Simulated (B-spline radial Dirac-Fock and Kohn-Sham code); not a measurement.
System: atomic radium in the configuration [Rn] 7s2. The computed values come from a radial B-spline solver: Dirac-Hartree-Slater photoionisation with all multipoles and Dirac-Fock thresholds.

**Question.** Which of the sources Mg Kα (1253.6 eV), Al Kα (taken as 1486.9 eV), Ag Lα (2984.4 eV), Cr Kα (5414.7 eV), Cu Kα (8047.8 eV), Ga Kα (9251.7 eV), Mo Kα (17479.3 eV), Ag Kα (22162.9 eV) can ionise the 4d3/2 level, and how does the cross section change among them?

**Answer.** The computed threshold is 649.2 eV, so all of them can. Cross sections: Mg Kα 178 kb, Al Kα 144 kb, Ag Lα 41.9 kb, Cr Kα 10.2 kb, Cu Kα 3.46 kb, Ga Kα 2.31 kb, Mo Kα 0.319 kb, Ag Kα 0.145 kb. From the first to the last it falls by a factor of 1200.
